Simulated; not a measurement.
Reactions of `C=[CH][InH][Cl]`.

Calculated with an electronic-structure code (gas phase, PBE0-D4/def2-TZVP geometries, no zero-point term in ΔE). CBS: MP2 limit from def2 TZ/QZ plus the TZ coupled-cluster correction, frozen cores. This one scheme is used for every species. Functionals use def2-TZVPP. Elements past krypton have def2 core potentials. For In, Se outer-core shells are correlated without core-valence functions, which leaves a few kJ/mol of doubt a bond. Scalar relativity is left out up to krypton. One conformer a species, not always the lowest.

| reaction | r2SCAN-D4 (kJ/mol) | PBE0-D4 (kJ/mol) | CCSD(T)/CBS(def2) (kJ/mol) |
| --- | --- | --- | --- |
| `C=[CH][InH][Cl]` + `FB1C=C1` → `C=[CH][InH][F]` + `ClB1C=C1` | 84 | 87 | 85 |
| `C=[CH][InH][Cl]` + H₂Se → `[Cl][InH][SeH]` + ethylene | -124 | -124 | -122 |
| `C=[CH][InH][Cl]` + `O[SiH2]O` → `C=C[SiH](O)O` + `[Cl][InH2]` | -23 | -23 | -13 |
| `C=[CH][InH][Cl]` + `C[SeH]` → `C[Se][InH][Cl]` + ethylene | -125 | -124 | -123 |
| `C=[CH][InH][Cl]` + H₂O → `[OH][InH][Cl]` + ethylene | -47 | -38 | -40 |
| `C=[CH][InH][Cl]` + NH₃ → `[NH2][InH][Cl]` + ethylene | -23 | -19 | -23 |
| `C=[CH][InH][Cl]` + `CC(C)N` → `CC(C)[NH][InH][Cl]` + ethylene | -27 | -22 | -31 |
| `C=[CH][InH][Cl]` + `N[SiH2][AlH2]` → `C=CN[SiH2][AlH2]` + `[Cl][InH2]` | -52 | -51 | -20 |

Largest T1 diagnostic: 0.016, for `C=CN[SiH2][AlH2]`.

Wall times of runs on species here (3 to 15 atoms): PBE0-D4/def2-TZVPP single point (20 runs), 0.2 to 12 s each on 2 to 4 threads, plus one NVIDIA H100 GPU for one of the runs; PBE0-D4/def2-TZVP vibrational analysis (17 runs), 0.8 s to 4.8 min each on 2 to 4 threads. They ran on various AMD EPYC and Arm Neoverse processors (where recorded). Some hosts and some GPUs were shared, so the times are rough. The program was a development build.
